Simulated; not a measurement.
The berkelium ion Bk49+, configuration [Kr] 4d10 4f2. All-electron calculation, scalar-relativistic Kohn-Sham, BLYP, spin-polarised, spherical densities, finite nucleus; open shells are filled with parallel spins first (spin-orbit coupling, left out, can overturn this in heavy ions); Fermi nuclear charge, rms radius 5.82 fm (estimated from 0.836 A^(1/3) + 0.57 fm). Program: a radial shooting solver on a logarithmic mesh with Libxc functionals.

Normalised radial functions P(r) = r R(r), r in bohr:

r	4s up	4s down	4d up
0.0008358	0.3325	0.3321	0.0001
0.001063	0.3833	0.3830	0.0001
0.00134	0.4362	0.4358	0.0002
0.001703	0.4932	0.4927	0.0004
0.002165	0.5495	0.5490	0.0007
0.002753	0.6006	0.6000	0.0012
0.0035	0.6393	0.6387	0.0023
0.004449	0.6559	0.6552	0.0043
0.005656	0.6373	0.6367	0.0081
0.00719	0.5683	0.5677	0.0149
0.009067	0.4386	0.4382	0.0269
0.01153	0.2281	0.2279	0.0487
0.01465	-0.0595	-0.0594	0.0869
0.01863	-0.3998	-0.3994	0.1513
0.02368	-0.7315	-0.7308	0.2555
0.0301	-0.9503	-0.9494	0.4141
0.03827	-0.9244	-0.9235	0.6359
0.04865	-0.5490	-0.5483	0.9089
0.06135	0.1308	0.1308	1.1708
0.07799	0.9339	0.9332	1.3284
0.09915	1.3962	1.3947	1.2073
0.126	1.0721	1.0705	0.6637
0.1602	-0.0873	-0.0883	-0.2856
0.2037	-1.4936	-1.4931	-1.3460
0.259	-2.2568	-2.2561	-2.0252
0.3292	-1.9747	-1.9751	-1.9749
0.4151	-1.1378	-1.1390	-1.3576
0.5278	-0.4056	-0.4066	-0.6234
0.6709	-0.0837	-0.0840	-0.1792
0.8529	-0.0090	-0.0090	-0.0293

4s up: eigenvalue -3772.3 eV, 3 radial nodes at r = 0.0140, 0.0590, 0.158 bohr, <r> = 0.279 bohr, 90 % of the charge inside 0.396 bohr. 4s down: eigenvalue -3766.9 eV, 3 radial nodes at r = 0.0140, 0.0590, 0.158 bohr, <r> = 0.279 bohr, 90 % of the charge inside 0.397 bohr. 4d up: eigenvalue -2921.0 eV, 1 radial node at r = 0.150 bohr, <r> = 0.298 bohr, 90 % of the charge inside 0.435 bohr.

Cost: the run behind this took 0.23 s (wall time) on one thread (processor not recorded).
